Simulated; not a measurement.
Species: Lu IV. Configuration: [Xe] 4f14.

Calculated with a radial shooting solver on a logarithmic mesh with Libxc functionals: scalar-relativistic Kohn-Sham, BLYP, spin-polarised, spherical densities, point nucleus.

Energy parts (hartree):
| part | energy |
|---|---|
| total | -14562.7514 |
| kinetic | 15915.5394 |
| electron-nucleus | -35821.6504 |
| Hartree | 5643.7305 |
| exchange-correlation | -300.3709 |

Orbitals (lengths in bohr, moments of r in powers of bohr):
| orbital | occ. | eigenvalue (hartree) | <r^2> | <r^4> |
|---|---|---|---|---|
| 1s | 2 | -2325.498 | 0.0005119 | 7.065e-07 |
| 2s | 2 | -396.6662 | 0.007917 | 0.0001080 |
| 2p | 6 | -349.0646 | 0.006493 | 0.00008342 |
| 3s | 2 | -90.63441 | 0.05167 | 0.004022 |
| 3p | 6 | -76.35360 | 0.05225 | 0.004285 |
| 3d | 10 | -59.21670 | 0.04343 | 0.003332 |
| 4s | 2 | -18.81361 | 0.2580 | 0.09684 |
| 4p | 6 | -14.12901 | 0.2936 | 0.1292 |
| 4d | 10 | -8.02218 | 0.3483 | 0.1982 |
| 4f | 14 | -1.32443 | 0.6755 | 1.286 |
| 5s | 2 | -3.21759 | 1.528 | 3.468 |
| 5p | 6 | -2.12462 | 2.136 | 7.055 |

The highest occupied level is 4f at -36.040 eV. The density falls to 0.001 e/bohr^3 at r = 3.07 bohr. Summed over all electrons, <r^2> = 32.00 bohr^2, which gives a Langevin (diamagnetic) susceptibility term of -25.3 x 10^-6 cm^3/mol. For comparison, the ionisation energy in NIST's Atomic Spectra Database is 45.25 eV (semi-empirical). In exact Kohn-Sham theory the highest level is minus the ionisation energy, but local and semilocal functionals leave it too shallow, through self-interaction and a potential that decays too fast; potentials with the right tail come closer.

Cost: the run behind this took 0.28 s on one thread (processor not recorded).
